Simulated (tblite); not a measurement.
Compound: C₈H₆FO (doublet state).
Bonds: C1–C2 (double), C2–C3, C3–C4 (aromatic), C4–O5, C4–C6 (aromatic), C6–C7 (aromatic), C7–C8 (aromatic), C8–C9 (aromatic), C9–F10, C3–C9 (aromatic). Hydrogens: H11, H12 on C1; H13 on C2; H14 on C6; H15 on C7; H16 on C8.
Bond orders are those of one Lewis drawing.

Computed with GFN2-xTB (tblite), gas phase: L-BFGS steps from a force-field or distance-geometry start until the largest atomic force falls under 0.01 eV/Å.

Step 5: E = -786.2552 eV
```
atom  x, y, z in Å  |  force x, y, z in eV/Å
C1      2.8779   -0.0056    0.0727   -0.107   0.112  -0.001
C2      1.7566    0.7288   -0.0403   -0.001   0.046  -0.019
C3      0.3933    0.2766   -0.0279    0.058   0.013   0.043
C4      0.0282   -1.1416    0.1331   -0.126   0.020  -0.041
O5      0.8583   -2.0393    0.2650    0.154  -0.059   0.016
C6     -1.3918   -1.4532    0.1272   -0.039   0.003   0.028
C7     -2.3526   -0.5012   -0.0047    0.056   0.014  -0.004
C8     -1.9904    0.8489   -0.1504    0.096   0.041   0.005
C9     -0.6546    1.1936   -0.1575    0.107  -0.043  -0.007
F10    -0.3547    2.5068   -0.3016    0.000  -0.097   0.013
H11     2.8865   -1.0761    0.1979   -0.114   0.105  -0.025
H12     3.8270    0.5056    0.0415    0.041  -0.118   0.014
H13     1.8729    1.8017   -0.1585   -0.058  -0.013  -0.005
H14    -1.6312   -2.4992    0.2457   -0.057   0.015  -0.012
H15    -3.4004   -0.7614    0.0000    0.008  -0.020   0.000
H16    -2.7325    1.6246   -0.2538   -0.018  -0.019  -0.003
```

Step 6: E = -786.2581 eV
```
atom  x, y, z in Å  |  force x, y, z in eV/Å
C1      2.8778   -0.0021    0.0726   -0.065   0.069   0.006
C2      1.7568    0.7323   -0.0395   -0.019   0.034  -0.033
C3      0.3940    0.2770   -0.0278    0.040  -0.082   0.058
C4      0.0285   -1.1441    0.1335   -0.020  -0.001  -0.035
O5      0.8632   -2.0400    0.2650    0.038   0.024   0.003
C6     -1.3917   -1.4565    0.1280   -0.012   0.010   0.026
C7     -2.3503   -0.5023   -0.0041   -0.006   0.082  -0.018
C8     -1.9912    0.8502   -0.1505    0.111   0.000   0.009
C9     -0.6542    1.1928   -0.1576    0.070  -0.043  -0.005
F10    -0.3514    2.5044   -0.3012   -0.008  -0.051   0.006
H11     2.8793   -1.0733    0.1969   -0.100   0.120  -0.023
H12     3.8329    0.5009    0.0422   -0.024  -0.112   0.012
H13     1.8691    1.8048   -0.1598   -0.042   0.003   0.000
H14    -1.6365   -2.5024    0.2456   -0.028   0.052  -0.014
H15    -3.3997   -0.7604   -0.0003    0.037  -0.026   0.003
H16    -2.7342    1.6277   -0.2546    0.029  -0.079   0.005
```

**Question.** Estimate the geometry and energy of step 7. (The exact step hangs on the optimiser's Hessian estimate; all steps are aligned on step 6, rigid shifts and turns removed.)

**Answer.** E = -786.2609 eV, largest force 0.150 eV/Å
```
atom  x, y, z in Å  |  force x, y, z in eV/Å
C1      2.8766    0.0025    0.0726   -0.014   0.015   0.008
C2      1.7563    0.7361   -0.0394   -0.020   0.029  -0.034
C3      0.3956    0.2759   -0.0265   -0.016  -0.116   0.046
C4      0.0287   -1.1468    0.1333    0.068  -0.011  -0.012
O5      0.8682   -2.0399    0.2649   -0.049   0.054  -0.008
C6     -1.3916   -1.4595    0.1294   -0.031   0.095   0.002
C7     -2.3486   -0.5015   -0.0038    0.019   0.029  -0.010
C8     -1.9895    0.8513   -0.1504    0.041  -0.018   0.005
C9     -0.6525    1.1910   -0.1578    0.065  -0.034   0.005
F10    -0.3484    2.5013   -0.3006   -0.001   0.000  -0.002
H11     2.8705   -1.0683    0.1954   -0.088   0.090  -0.015
H12     3.8379    0.4941    0.0431   -0.059  -0.077   0.007
H13     1.8647    1.8079   -0.1611   -0.033   0.031   0.002
H14    -1.6420   -2.5043    0.2452   -0.009   0.055  -0.010
H15    -3.3981   -0.7600   -0.0006    0.043  -0.019   0.004
H16    -2.7352    1.6290   -0.2551    0.086  -0.122   0.012
```

The energy changes by -0.0027 eV. The first-order estimate −F·Δx gives -0.0039 eV and the mean of the old and new forces, exact on a quadratic surface, -0.0028 eV. The step makes an angle of 52° with the force vector and moves no atom by more than 0.010 Å.

The cost below is that of the whole relaxation. The run took 0.19 s of wall time on an AMD EPYC 7R43 with one thread (shared host).
